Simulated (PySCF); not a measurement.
Compound: C3H6Si.
SMILES: `C#CC[SiH3]`

Method: PBE0-D3(BJ)/def2-SVP geometry optimisation, gas phase (PySCF).

Masses are those of the commonest isotopes; rigid-rotor values at the optimised geometry. 

Problem. Give the principal moments of inertia and the rotational constants in MHz.

Solution. Ia = 28.46, Ib = 169.96, Ic = 189.28 u·Å²; 505379 MHz·u·Å²/I gives A = 17756, B = 2973, C = 2670 MHz.

Problem. Classify the top.

Solution. A near-prolate asymmetric top; Ray's κ = -0.960.

Problem. What does the inertial defect say?

Solution. Not planar: Δ = Ic − Ia − Ib = -9.15 u·Å². For a rigid frame Δ = −2 Σ m c², so Σ m c² = 4.58 u·Å² lies off the ab plane, practically all of it from hydrogen. The atom farthest from that plane is 1.22 Å away.

Problem. Give the other two planar moments, Paa and Pbb, and the rms extents of the mass along the axes.

Solution. Paa = Σ m a² = (Ib + Ic − Ia)/2 = 165.39 and Pbb = Σ m b² = (Ia + Ic − Ib)/2 = 23.89 u·Å². With the mass M = 70.02 u, the rms extents √(P/M) along a, b and c are 1.54, 0.58, 0.26 Å.

Problem. Give the coordinates in the principal-axis frame, origin at the centre of mass.

Solution. The sense of each axis is arbitrary; atoms in the order of the calculation.
```tsv
atom	mass (u)	a (Å)	b (Å)	c (Å)
C1	12.000	2.306	-0.465	0.000
C2	12.000	1.282	0.183	-0.002
C3	12.000	0.026	0.906	0.000
Si4	27.977	-1.462	-0.280	0.000
H5	1.008	3.221	-1.027	0.004
H6	1.008	-0.048	1.557	0.888
H7	1.008	-0.050	1.563	-0.883
H8	1.008	-2.725	0.521	-0.001
H9	1.008	-1.421	-1.140	-1.218
H10	1.008	-1.422	-1.137	1.220
```

Problem. List the rotational levels J(Ka,Kc) to J = 3 (cm⁻¹).

Solution. Above 0(0,0):
J = 1: 1(0,1) 0.1882, 1(1,1) 0.6813, 1(1,0) 0.6914
J = 2: 2(0,2) 0.5646, 2(1,2) 1.0477, 2(1,1) 1.0781, 2(2,1) 2.5573, 2(2,0) 2.5575
J = 3: 3(0,3) 1.1287, 3(1,3) 1.5972, 3(1,2) 1.6579, 3(2,2) 3.1221, 3(2,1) 3.1228, 3(3,1) 5.6128, 3(3,0) 5.6129
The levels of one J sum to (2J + 1)J(J + 1)(A + B + C)/3.

Problem. Which lines would a microwave search look for?

Solution. The dipole components are |μa| = 0.32 D, |μb| = 0.54 D, |μc| = 0.00 D; the mirror of this Cs structure is the ab plane, so μc vanishes by symmetry and there are no c-type lines. The squared components, which scale the intensities, stand as 0.36 : 1.00 (a : b). Some lines, for components of 0.1 D or more:

```csv
type,branch,"J(Ka,Kc)",MHz,lower level (cm⁻¹)
a,Q,"2(1,1) ← 2(1,2)",910,1.048
a,R,"1(0,1) ← 0(0,0)",5644,0.000
a,R,"2(1,2) ← 1(1,1)",10984,0.681
a,R,"2(0,2) ← 1(0,1)",11282,0.188
a,R,"2(1,1) ← 1(1,0)",11590,0.691
b,Q,"1(1,0) ← 1(0,1)",15086,0.188
b,R,"2(1,2) ← 1(0,1)",25766,0.188
b,Q,"2(2,1) ← 2(1,2)",45257,1.048
b,R,"2(2,1) ← 1(1,0)",55937,0.691
b,R,"2(2,0) ← 1(1,1)",56245,0.681
```

Problem. Estimate the classical rotational partition function at 10 K, 100 K and 298.15 K.

Solution. Point group Cs, symmetry number σ = 1; q = (√π/σ)·√((kT/h)³/(ABC)), k/h = 20836.6 MHz/K: 449 at 10 K, 14200 at 100 K, 73100 at 298.15 K.

Not checked by PBE0-D3(BJ)/def2-SVP frequencies. These are rigid-rotor constants of the computed structure; measured ground-state constants (B0) also hold zero-point vibration. A rigid rotor knows nothing of internal rotation, which can split or shift real lines.

The PBE0-D3(BJ)/def2-SVP geometry optimisation behind this (10 atoms in its input) took 12 s of wall time on one thread of Intel Xeon 6975P-C, with a peak memory of 0.38 GiB. The host was shared with other jobs.
